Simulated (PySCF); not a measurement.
## Nuclear quadrupole coupling in `N[SiH2]O[SiH2]N([SiH3])C[SiH3]`

CH14N2OSi4.
Geometry (GFN2-xTB, Å), atoms numbered from 1 in this order:
```xyz
22
CH14N2OSi4 angstrom
N      1.965    2.417   -0.061
Si     2.649    0.953   -0.645
O      1.826   -0.409   -0.304
Si     0.744   -1.600   -0.379
N     -0.647   -1.148    0.553
Si    -1.911   -2.262    0.927
C     -0.886    0.264    0.823
Si    -1.612    1.228   -0.649
H      1.127    2.787   -0.480
H      1.977    2.622    0.925
H      3.918    0.774    0.048
H      2.693    1.082   -2.097
H      1.385   -2.750    0.247
H      0.398   -1.800   -1.791
H     -2.379   -1.946    2.281
H     -1.326   -3.595    0.843
H     -3.042   -2.144   -0.006
H      0.063    0.721    1.117
H     -1.553    0.345    1.687
H     -1.788    2.620   -0.211
H     -0.701    1.195   -1.796
H     -2.909    0.667   -1.032
```

Field gradients from the PBE0/pcSseg-1 density (PySCF, non-relativistic), principal values in atomic units, ordered |Vxx| ≤ |Vyy| ≤ |Vzz|:

| atom | Vxx | Vyy | Vzz |
| --- | --- | --- | --- |
| N1 | 0.2818 | 0.6007 | -0.8825 |
| O3 | -0.4371 | -0.5997 | 1.0369 |
| N5 | 0.1349 | 0.7124 | -0.8473 |

Question: Find the asymmetry η = (Vxx − Vyy)/Vzz and the couplings χ = eQV/h (234.96 MHz × Q in barn × V in au), with Q(14N) = 0.02044 b, Q(17O) = −0.0256 b.

Answer: 
```csv
atom,environment,nucleus,η,χzz (MHz),χxx (MHz),χyy (MHz)
N1,silicon-bound nitrogen,14N,0.36,-4.238,1.353,2.885
O3,siloxane oxygen,17O,0.16,-6.24,2.63,3.61
N5,nitrogen bridging silicon atoms,14N,0.68,-4.069,0.648,3.421
```

The tensor is traceless: Vxx + Vyy + Vzz = 0.

Question: What is Vzz at O3 in SI units (1 au = 9.71736 × 10²¹ V/m²)?

Answer: 1.0369 au = 10.076 × 10²¹ V/m².

Question: And the gradient at the other heavy atoms, for which no coupling is worked out here?

Answer: 
```csv
atom,environment,Vzz (au),η
Si2,oxygen-bound silicon,-0.458,0.91
Si4,oxygen-bound silicon,0.484,0.81
Si6,SiH3 silicon,0.309,0.01
C7,sp3 carbon bound to nitrogen,0.285,0.18
Si8,SiH3 silicon,0.069,0.59
```

Were the hydrogens deuterons (Q(2H) = 0.00286 b), χzz would run from 104 kHz (H17 and H14) to 289 kHz (H10 and H9).

The structure is a single GFN2-xTB conformer in the gas phase; no vibrational or solvent corrections. GFN2-xTB bond lengths can be off by several hundredths of an ångström, more for odd bonds, and the gradients follow them. The basis is small and wasn't made for field gradients, so the couplings can be 20 % off.

The PBE0/pcSseg-1 NMR shielding run behind this (22 atoms in its input) needed 37 s of wall time on one thread of Intel Xeon 6975P-C, with a peak memory of 1.2 GiB. The host was shared, so the time is rough.
